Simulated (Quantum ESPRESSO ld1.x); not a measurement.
Cm2+, configuration [Rn] 5f7 7f1 (not the ground configuration). Method: scalar-relativistic Kohn-Sham, relativistic LDA (MacDonald-Vosko exchange, VWN5 correlation), spin-unpolarised, spherical densities, point nucleus; computed with ld1.x of Quantum ESPRESSO 7.5.

Normalised radial functions P(r) = r R(r), r in bohr:

| r | 5d |
|---|---|
| 0.0005228 | 0.0000 |
| 0.0008864 | 0.0000 |
| 0.001491 | 0.0001 |
| 0.002528 | 0.0004 |
| 0.004252 | 0.0015 |
| 0.00721 | 0.0059 |
| 0.01213 | 0.0216 |
| 0.02056 | 0.0740 |
| 0.03458 | 0.2109 |
| 0.05864 | 0.4448 |
| 0.09863 | 0.4731 |
| 0.1672 | -0.2243 |
| 0.2813 | -0.7089 |
| 0.4769 | 0.5606 |
| 0.8022 | 1.2738 |
| 1.36 | 0.4463 |
| 2.288 | 0.0345 |
| 3.879 | 0.0003 |
| 6.525 | 0.0000 |
| 11.06 | 0.0000 |
| 18.61 | 0.0000 |
| 31.55 | 0.0000 |

5d: eigenvalue -141.70 eV, 2 radial nodes at r = 0.148, 0.399 bohr, <r> = 0.805 bohr, 90 % of the charge inside 1.17 bohr.

Cost: the calculation behind this took 0.82 s on one thread (processor not recorded).
